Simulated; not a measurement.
Reaction (redistribution): `COBCCl` + `[CH3][Zn][CH2]S` → `COBCS` + `[CH3][Zn][CH2]Cl`

Isolated molecules relaxed with PBE0-D4/def2-TZVP; ΔE leaves out vibrations. CBS: MP2 limit from def2 TZ/QZ plus the TZ coupled-cluster correction, frozen cores. DFT in def2-TZVPP. Scalar relativity is left out up to krypton. Each species was taken in one conformer, which may not be the lowest.

`COBCCl`:

```xyz
11

C     1.816    0.721   -0.153
O     0.430    0.572   -0.392
B    -0.274   -0.455    0.106
C    -1.825   -0.487   -0.158
Cl   -2.563   -0.215    1.458
H     2.211   -0.116    0.428
H     1.981    1.652    0.393
H     2.334    0.779   -1.112
H     0.266   -1.310    0.755
H    -2.195   -1.449   -0.513
H    -2.181    0.307   -0.813
```

`[CH3][Zn][CH2]S`:

```xyz
10

C     1.243    1.759   -0.186
Zn    0.042    0.245   -0.328
C    -1.166   -1.286   -0.365
S    -1.407   -1.897    1.333
H     2.287    1.438   -0.235
H     1.071    2.470   -0.998
H     1.096    2.285    0.760
H    -0.885   -2.106   -1.027
H    -2.159   -0.948   -0.675
H    -0.123   -1.959    1.721
```

`COBCS`:

```xyz
12

C     1.665   -1.351    0.144
O     0.949   -0.258   -0.391
B    -0.372   -0.104   -0.196
C    -1.062    1.214   -0.680
S    -1.266    2.146    0.879
H     0.993   -2.077    0.610
H     2.223   -1.834   -0.660
H     2.372   -0.983    0.890
H    -0.999   -0.955    0.386
H    -2.027    1.109   -1.175
H    -0.407    1.831   -1.298
H    -2.069    1.261    1.492
```

`[CH3][Zn][CH2]Cl`:

Cartesian coordinates in Å:
```
C -1.226 1.020 -1.158
Zn 0.027 -0.036 -0.129
C 1.266 -1.072 0.976
Cl 0.918 -0.607 2.685
H -1.813 1.670 -0.505
H -0.703 1.651 -1.882
H -1.919 0.378 -1.708
H 2.319 -0.852 0.804
H 1.131 -2.152 0.917
```

| level | ΔE (kJ/mol) |
| --- | --- |
| ωB97M-V | -5.3 |
| PBE0 | -5.1 |
| HF/def2-QZVPP | -3.3 |
| MP2/CBS(def2) | -3.5 |

Q: What does CCSD(T)/CBS give? (Estimate.)

A: the program gave: -3.8 kJ/mol. The listed levels differ from it by -1.5, -1.3, 0.5, 0.3 kJ/mol.

Largest T1 diagnostic among the species: 0.013.

Wall-clock times of runs on species here (9 to 12 atoms): PBE0-D4/def2-TZVPP single point (4 runs), 2.1 to 5.5 s each; wB97M-V/def2-TZVPP single point (4 runs), 7 to 19 s each; MP2/def2-QZVPP single point (2 runs), 21 to 22 s each; PBE0-D4/def2-TZVP relaxation (4 runs), 20 to 33 s each; CCSD(T)/def2-TZVPP single point (2 runs), 94 s to 2.5 min each. They ran on 4 threads of various AMD EPYC, Arm Neoverse and Intel Xeon processors. The hosts were shared with other jobs. The program was a development build.
